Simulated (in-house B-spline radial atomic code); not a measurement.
Orbital energies and mean radii along the 86-electron series, configuration [Xe] 4f14 5d10 5f6 6s2. The effective charge is n√(-2ε), a non-relativistic measure. Computed with a radial B-spline atomic code at the basis-set limit: Dirac-Hartree-Fock, average of the configuration, finite nuclei.

For ions that NIST doesn't list, the configuration is carried over from the isoelectronic series.

```tsv
ion	Z	energy of 5p3/2 (Eh)	mean radius of 5p3/2 (bohr)	energy of 5s1/2 (Eh)	mean radius of 5s1/2 (bohr)	energy of 5f7/2 (Eh)	mean radius of 5f7/2 (bohr)	energy of 5d3/2 (Eh)	mean radius of 5d3/2 (bohr)	effective charge of 5p3/2
Ds24+	110	-36.952	0.54732	-48.364	0.46642	-22.232	0.64811	-30.801	0.57032	42.984
Rg25+	111	-38.898	0.53827	-50.904	0.45776	-23.758	0.63291	-32.602	0.55965	44.101
Cn26+	112	-40.889	0.5295	-53.519	0.44933	-25.325	0.61851	-34.449	0.54938	45.216
Fl28+	114	-45.01	0.51276	-58.98	0.43307	-28.585	0.59188	-38.279	0.52994	47.439
Mc29+	115	-47.139	0.50478	-61.832	0.42523	-30.277	0.57953	-40.261	0.52073	48.548
Lv30+	116	-49.314	0.49702	-64.765	0.41757	-32.009	0.56774	-42.289	0.51183	49.656
Ts31+	117	-51.534	0.4895	-67.782	0.41009	-33.783	0.55649	-44.362	0.50324	50.761
Og32+	118	-53.8	0.4822	-70.885	0.40276	-35.597	0.54574	-46.48	0.49492	51.865
```

(1) How does the screening of 5p3/2 change?

Results:

(1) Z less the effective charge goes from 67.02 at Z = 110 to 66.13 at Z = 118.

Run times: 8 timed runs behind this took 0.91 to 1.5 s of wall time each (median 1.2 s), on one thread (processor not recorded).
